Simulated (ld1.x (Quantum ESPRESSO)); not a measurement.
Results of a calculation; reference values are marked as such.
## Hardness and transferability of assorted potentials

Generated with ld1.x 7.5 (TM, RRKJ, ultrasoft, PAW), atompaw 4.2 or ONCVPSP 4.0.1. The cutoff is in Ry: for ld1.x and atompaw files where the sum of valence levels is converged to 10 mRy in a Bessel basis, for ONCV files where the hardest occupied wave has 1 mHa per electron of residual kinetic energy. The error is the largest all-electron minus pseudo excitation energy over each file’s own four to seven test configurations (ionisations up to +4, promotions, holes and added fractions of an electron), all of which were solved. The labels leave out finer settings (local radius, basis sizes, second energies), which also bear on the numbers. Spin-polarised tests are not counted. The rows are a selection from randomly drawn settings: files with unsolved tests, undetermined cutoffs or missed reference levels are left out.

A true bound ghost makes a file unfit for plane-wave use even where its test errors are small: the radial tests pick states by their node count and pass the ghost by.

| element | potential | cutoff (Ry) | largest error (meV) | bound ghosts |
| --- | --- | --- | --- | --- |
| Ar | TM, PW91, scalar-relativistic, rc 1.00/1.30/1.35 (spd), local s, core correction no, reference 3s2 3p6 | 80 | +232 | none |
| Dy | TM semilocal, PBE, scalar-relativistic, rc 1.35/1.90/2.80 (spd), local d, core correction yes, reference 5s2 5p6 5d0 6s0 6p0 | 70 | -90 | none |
| Bi | TM, PBEsol, scalar-relativistic, rc 1.85/1.80/1.80 (spd), local d, core correction no, reference 6s2 6p3 | 40 | +147 | s, p |
| At | TM, PBE, scalar-relativistic, rc 1.75/1.95 (sp), local s, core correction no, reference 6s1.75 6p5.25 | 35 | -107 | none |
| At | TM, PBEsol, scalar-relativistic, rc 1.45/2.00/2.00 (spd), local d, core correction yes, reference 6s2 6p5 | 60 | -312 | s, p |
| At | TM, PBE, scalar-relativistic, rc 1.40/1.85/1.15 (spd), local smoothed, core correction yes, reference 5d10 6s2 6p3 | 110 | -39 | s, p |

Task: Fill in the row for Bi: TM, LDA (PZ), scalar-relativistic, rc 1.70/1.85/2.00 (spd), local s, core correction yes, reference 5d10 6s2 6p3.

Result: cutoff 55 Ry, largest error -100 meV, bound ghosts: none.

Task: Fill in the row for Au: PAW, LDA (PZ), scalar-relativistic, rc 1.40/2.00/2.25 (spd), local smoothed, core correction yes, reference 5s2 5p6 5d8 6s0 6p0.

Result: cutoff 35 Ry, largest error -138 meV, bound ghosts: none.

Cost: 8 timed runs behind this took 1.6 to 11 s of wall time each (median 2.5 s), on one thread (processor not recorded).
